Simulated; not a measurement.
All-electron atom: Ds in [Rn] 5f14 6d8 7s1 6f1 (a chosen configuration; the ground configuration is not known).

Method: non-relativistic Kohn-Sham, PBEsol, spin-polarised, spherical densities, point nucleus; open shells are filled with parallel spins first (spin-orbit coupling, left out, can overturn this in heavy ions); relativity is left out, which matters for an element this heavy; computed with a radial shooting solver on a logarithmic mesh with Libxc functionals.

Energy parts (eV):
| part | energy |
|---|---|
| total | -1067326.85 |
| kinetic | 1067133.59 |
| electron-nucleus | -2530192.46 |
| Hartree | 411428.66 |
| exchange-correlation | -15696.63 |

Orbitals (lengths in bohr, moments of r in powers of bohr; <r^-3> diverges for s and p1/2; r(max) is where P^2 peaks):
orbital,occ.,eigenvalue (eV),<r^-3>,r(max),<1/r>,<r>
1s up,1,-145565.7,-,0.009124,109.4,0.01373
1s down,1,-145565.7,-,0.009124,109.4,0.01373
2s up,1,-26189.09,-,0.04913,26.14,0.05710
2s down,1,-26189.01,-,0.04913,26.14,0.05710
2p up,3,-25489.52,49130,0.03793,26.20,0.04805
2p down,3,-25489.45,49130,0.03793,26.20,0.04805
3s up,1,-7012.586,-,0.1313,10.46,0.1402
3s down,1,-7012.545,-,0.1313,10.46,0.1402
3p up,3,-6656.130,11550,0.1226,10.44,0.1324
3p down,3,-6656.092,11550,0.1226,10.44,0.1324
3d up,5,-5989.039,2143,0.09482,10.41,0.1139
3d down,5,-5988.984,2143,0.09482,10.41,0.1139
4s up,1,-1956.769,-,0.2800,4.907,0.2902
4s down,1,-1956.711,-,0.2800,4.907,0.2902
4p up,3,-1781.845,3250,0.2754,4.842,0.2872
4p down,3,-1781.784,3250,0.2754,4.842,0.2872
4d up,5,-1452.826,566.9,0.2612,4.718,0.2784
4d down,5,-1452.754,566.9,0.2612,4.718,0.2784
4f up,7,-989.2446,159.9,0.2144,4.538,0.2570
4f down,7,-989.1771,159.9,0.2144,4.538,0.2570
5s up,1,-470.6795,-,0.5498,2.411,0.5700
5s down,1,-470.5532,-,0.5498,2.410,0.5700
5p up,3,-394.8782,902.6,0.5586,2.328,0.5843
5p down,3,-394.7504,902.5,0.5587,2.328,0.5842
5d up,5,-257.4073,140.0,0.5778,2.150,0.6191
5d down,5,-257.2654,140.0,0.5779,2.150,0.6189
5f up,7,-83.1400,28.95,0.6209,1.799,0.7186
5f down,7,-82.9105,29.01,0.6208,1.801,0.7175
6s up,1,-77.2109,-,1.122,1.071,1.215
6s down,1,-76.2800,-,1.120,1.075,1.212
6p up,3,-53.0295,164.6,1.197,0.9745,1.327
6p down,3,-51.9745,166.4,1.195,0.9786,1.322
6d up,5,-16.3255,15.27,1.452,0.7268,1.767
6d down,3,-14.9884,15.55,1.445,0.7314,1.758
7s up,1,-9.5835,-,2.777,0.3900,3.177
7s down,0,-8.2341,-,2.798,0.3828,3.239
7p up,0,-5.3284,13.86,3.322,0.3151,3.920
7p down,0,-4.1883,12.33,3.418,0.3027,4.082
7d up,0,-1.2087,0.3473,6.544,0.1368,9.286
6f up,1,-0.4619,0.0006682,16.17,0.06638,16.63

The highest occupied level is 6f up at -0.462 eV. The configuration is held as typed, so some empty levels lie below it. The spin density at the nucleus is 21.36 e/bohr^3 (1s 0.01, 2s -0.05, 3s -0.08, 4s -0.02, 5s 0.16, 6s -1.79, 7s 23.12). The electron density at the nucleus is 9.66e+05 e/bohr^3.

The calculation behind this needed 0.51 s on one thread (processor not recorded).
